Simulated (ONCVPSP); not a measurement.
## Plane-wave convergence, ONCV potential for Pu (Z = 94)

plutonium (Pu), optimised norm-conserving Vanderbilt (ONCV), made with ONCVPSP 4.0.1 (PBEsol, scalar-relativistic). Core [Xe] 4f14 5d10, reference 5f6 6s2 6p6 7s2. Waves: 6s+7s: rc 2.20 bohr, ncon 3, nbas 7, qcut 5.7 1/bohr, 2 projectors; 6p: rc 2.60 bohr, ncon 4, nbas 7, qcut 5.6 1/bohr, 2 projectors, debl 0.8 Ha; d scattering state at 0.03 Ha: rc 2.45 bohr, ncon 5, nbas 10, qcut 3.4 1/bohr, 3 projectors, debl 3.4 Ha; 5f: rc 1.30 bohr, ncon 3, nbas 6, qcut 9.7 1/bohr, local. Local part: the f channel. Core correction: none.

In the p channel the program set the typed energies aside and used -0.824, 0.250 Ha. In the d channel the program set the typed energies aside and used 0.050, 3.450, 6.850 Ha.

**Question.** For each optimised wave give the share of its norm inside rc, the residual kinetic energy above qcut (Ha) and the cutoffs (Ha) for errors of 10, 1, 0.1 and 0.01 mHa per electron.

**Answer.**

```tsv
wave	norm inside rc	residual KE	10 mHa	1 mHa	0.1 mHa	0.01 mHa
6s	0.944	1.5e-06	8.4	11.1	13.1	14.7
7s	0.057	8.7e-07	6.3	10.2	12.6	14.4
6p	0.904	1.6e-07	3.8	8.1	10.9	12.9
p projector 2	0.145	8.4e-07	3.6	8.7	11.8	13.7
d projector 1	0.045	2.7e-05	2.2	3.8	5.1	8.2
d projector 2	0.143	4.2e-02	6.7	9.8	31.9	70.3
d projector 3	0.124	1.5e+00	13.1	17.6	34.2	53.8
5f	0.528	7.3e-04	38.6	46.0	96.9	not reached
```

The occupied waves need 46 Ha and 97 Ha for 1 and 0.1 mHa. Note: ghosts flagged at negative energy: s at -185.2 eV, p at -27.3 eV; GHOST(+) flagged for d at 221.8 eV. A true bound ghost makes a file unfit for plane-wave use. 1 of 4 tests not solved or not reliable.

The ONCVPSP run behind this took 11 s of wall time on one thread (processor not recorded).
